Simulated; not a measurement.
Worked example: BH(CH3)(NH2) + Ge(NH2)2 → B(CH3)(NH2)2 + GeH(NH2)

Species: BH(CH3)(NH2), singlet; Ge(NH2)2, singlet; B(CH3)(NH2)2, singlet; GeH(NH2), singlet. The partners trade H for NH2: B–H and Ge–NH2 bonds give way to B–NH2 and Ge–H.

Shapes, held fixed at every level: PBE0-D4/def2-TZVP. Flexible molecules stand in one conformer, not always the lowest. Programs: an electronic-structure code. The zero-point and thermal change to 298 K, harmonic and unscaled (PBE0-D4/def2-TZVP), is -1.2 kJ/mol.

At CCSD(T)/def2-TZVPP; 1 Eh = 2625.50 kJ/mol:

```
     species   energy (Eh)
BH(CH3)(NH2)   -121.148095
    Ge(NH2)2  -2187.385772
B(CH3)(NH2)2   -176.475301
    GeH(NH2)  -2132.067765
```

Question: Work out ΔH(298 K) of the reaction at this level.

Answer: 
1. Products less reactants: (-176.475301) + (-2132.067765) − [(-121.148095) + (-2187.385772)] = -0.009199 Eh = -24.2 kJ/mol.
2. With the thermal change: -24.2 + (-1.2) = -25.4 kJ/mol.

Other levels give -41.2 (HF/def2-SVP) to -23.8 kJ/mol (B2PLYP/def2-TZVPP). No measured value is set beside it here. Relativity is left out for Ge. Outer-core shells of Ge are correlated in most correlated rows, in sets that cover them unevenly.

Run times: 36 timed runs behind this (inputs of 5 to 11 atoms) needed 1 s to 2.3 min of wall time each (median 3.8 s), on 2 threads of AMD EPYC 7R13 (where recorded), plus one NVIDIA H100 GPU for one of the runs. Some hosts and some GPUs were shared, and the program was a development build.
